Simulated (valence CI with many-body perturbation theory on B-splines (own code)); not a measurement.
**Valence orbitals of No60+**

Level of theory: valence CI with perturbative core correlation (CI+MBPT): six valence electrons over a frozen Dirac-Fock core [Kr], a basis of 7 s, 7 p, 8 d, 6 f, 4 g, 1 h functions for each j, with the one-electron correlation potential Σ1 (screened to all orders), the two-electron term Σ2, the three-electron term Σ3, Breit, model QED; selected single and double excitations, second order for the rest, scaled by the run's own slope (own B-spline code, finite nucleus).

The last digits are not significant, and no measured levels were compared; by estimate large intervals hold to a few tenths of a per cent, small ones and those within an open d or f shell to about a per cent. Among the levels kept, up to 680 cm⁻¹ of a level comes from second order outside the variational space, and about a tenth of that is noise between levels of different J, which matters for small intervals. The list stops below the first excitations out of the core. Only levels of the ground parity were solved; by the run's estimate the other parity begins above the list, which can be wrong where configurations are misplaced.

These are the spectroscopic orbitals of the CI (the correlating ones are not listed), shaped by the core and the other valence electrons. h is the expectation value of the core's Dirac-Fock operator, without the valence repulsion; Σ1 is computed up to l = 3 at one energy for each symmetry, that of its lowest orbital but kept below the first core excitation, so for empty shells it is not the orbital's own correlation shift; Breit and QED include the response of the core, and the two lowest orbitals of each symmetry also the frequency dependence of Breit exchange, which makes a step in that column.

| Orbital | h (hartree) | Σ1 (cm⁻¹) | Breit (cm⁻¹) | QED (cm⁻¹) | ⟨r⟩ (bohr) |
| --- | --- | --- | --- | --- | --- |
| 5s1/2 | -117.62 | -13179 | 21787 | 15967 | 0.4389 |
| 6s1/2 | -77.233 | -5324 | 11567 | 8678 | 0.6685 |
| 7s1/2 | -54.626 | -2799 | 6721 | 5171 | 0.9489 |
| 5p1/2 | -114.19 | -13806 | 33057 | 2622 | 0.4385 |
| 6p1/2 | -75.36 | -5746 | 17977 | 1456 | 0.6717 |
| 7p1/2 | -53.493 | -3063 | 10436 | 877 | 0.9558 |
| 5p3/2 | -105.29 | -10423 | 15531 | 3083 | 0.4788 |
| 6p3/2 | -70.551 | -4638 | 8757 | 1757 | 0.7195 |
| 7p3/2 | -50.599 | -2548 | 6143 | 1076 | 1.012 |
| 4d3/2 | -165.38 | -25970 | 33650 | -2123 | 0.2652 |
| 5d3/2 | -100.3 | -12709 | 15074 | -738 | 0.4689 |
| 6d3/2 | -67.791 | -5916 | 8219 | -378 | 0.7200 |
| 4d5/2 | -161.55 | -23997 | 21274 | -377 | 0.2731 |
| 5d5/2 | -98.526 | -12319 | 9750 | 18.0 | 0.4783 |
| 6d5/2 | -66.811 | -5683 | 5393 | 30.2 | 0.7315 |
| 4f5/2 | -149.9 | -50567 | 13197 | -2415 | 0.2448 |
| 5f5/2 | -93.38 | -12426 | 5846 | -922 | 0.4596 |
| 4f7/2 | -148.7 | -41068 | 5344 | -1586 | 0.2482 |
| 5f7/2 | -92.803 | -11594 | 2486 | -553 | 0.4632 |
| 5g7/2 | -88.893 |  | 295 | -458 | 0.4241 |
| 5g9/2 | -88.66 |  | -646 | -293 | 0.4260 |

Among the shells of the start configuration 4d6, Σ1 is largest in size for 4d3/2, where it is 0.072 % of h.

Lowest root of each symmetry, sizes in configuration state functions:

```
J  Parity  Roots  Reference  Variational  Second order  Change by selected CI (cm⁻¹)  Change by second order (cm⁻¹)
0    even      4         76        24223        383177                        -18124                            -32
1    even      4        168        33131       1259853                        -15286                           -100
2    even      8        273        33173       1952624                        -15839                           -466
3    even      6        300        31055       2314226                        -14455                           -431
4    even      7        321        32334       2535039                        -14859                           -582
5    even      2        272        29825       1872504                        -15444                           -386
6    even      2        232        30348       1655584                        -15400                           -226
```

The calculation behind this took 21 min of wall time on one thread of Intel Xeon at 2.3 GHz. The host was shared with other jobs, which can slow a run.
